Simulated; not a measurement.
All-electron atom: Md XXX in [Xe] 4f14 5d4.

All-electron calculation, scalar-relativistic Kohn-Sham, SCAN, spin-polarised, spherical densities, finite nucleus; open shells are filled with parallel spins first (spin-orbit coupling, left out, can overturn this in heavy ions); meta-GGA in the generalised Kohn-Sham scheme; Fermi nuclear charge, rms radius 5.89 fm (estimated from 0.836 A^(1/3) + 0.57 fm). Program: a radial shooting solver on a logarithmic mesh with Libxc functionals.

Energy parts (eV):
total: -959668.66
kinetic: 1181360.80
electron-nucleus: -2416758.19
Hartree: 290105.84
exchange-correlation: -14377.11

Orbitals (lengths in bohr, moments of r in powers of bohr; <r^-3> diverges for s and p1/2; r(max) is where P^2 peaks):
| orbital | occ. | eigenvalue (eV) | <r^-3> | r(max) | <1/r> | <r^2> |
|---|---|---|---|---|---|---|
| 1s up | 1 | -147189.0 | - | 0.006773 | 146.7 | 0.0001987 |
| 1s down | 1 | -147188.9 | - | 0.006773 | 146.7 | 0.0001987 |
| 2s up | 1 | -29270.14 | - | 0.04151 | 34.69 | 0.002928 |
| 2s down | 1 | -29269.06 | - | 0.04151 | 34.69 | 0.002928 |
| 2p up | 3 | -23576.77 | 71510 | 0.03659 | 27.28 | 0.002773 |
| 2p down | 3 | -23575.63 | 71520 | 0.03659 | 27.28 | 0.002773 |
| 3s up | 1 | -8227.163 | - | 0.1183 | 12.66 | 0.01878 |
| 3s down | 1 | -8226.635 | - | 0.1183 | 12.66 | 0.01877 |
| 3p up | 3 | -6674.047 | 18060 | 0.1235 | 10.62 | 0.02100 |
| 3p down | 3 | -6673.370 | 18060 | 0.1235 | 10.62 | 0.02100 |
| 3d up | 5 | -5515.990 | 1820 | 0.1016 | 9.719 | 0.01767 |
| 3d down | 5 | -5514.859 | 1820 | 0.1016 | 9.719 | 0.01767 |
| 4s up | 1 | -2793.648 | - | 0.2619 | 5.572 | 0.08430 |
| 4s down | 1 | -2791.807 | - | 0.2620 | 5.568 | 0.08431 |
| 4p up | 3 | -2283.502 | 5059 | 0.2840 | 4.782 | 0.1007 |
| 4p down | 3 | -2281.871 | 5055 | 0.2841 | 4.781 | 0.1006 |
| 4d up | 5 | -1837.936 | 476.9 | 0.2860 | 4.320 | 0.1081 |
| 4d down | 5 | -1835.910 | 477.0 | 0.2861 | 4.321 | 0.1079 |
| 4f up | 7 | -1394.867 | 111.4 | 0.2434 | 3.990 | 0.09986 |
| 4f down | 7 | -1392.744 | 111.6 | 0.2435 | 3.994 | 0.09951 |
| 5s up | 1 | -1214.429 | - | 0.5230 | 2.689 | 0.3179 |
| 5s down | 1 | -1205.377 | - | 0.5214 | 2.700 | 0.3165 |
| 5p up | 3 | -1036.003 | 1533 | 0.5774 | 2.358 | 0.3862 |
| 5p down | 3 | -1026.233 | 1541 | 0.5768 | 2.364 | 0.3849 |
| 5d up | 4 | -862.8700 | 140.9 | 0.6217 | 2.117 | 0.4542 |

The highest occupied level is 5d up at -862.87 eV. The electron density at the nucleus is 1.495e+07 e/bohr^3 (large components only). Spin moment in Bohr magnetons: 4.

Empty levels of this run are not shown, since the potential may be unsettled where no density lies.

Timing: the calculation behind this took 0.27 s on one thread (processor not recorded).
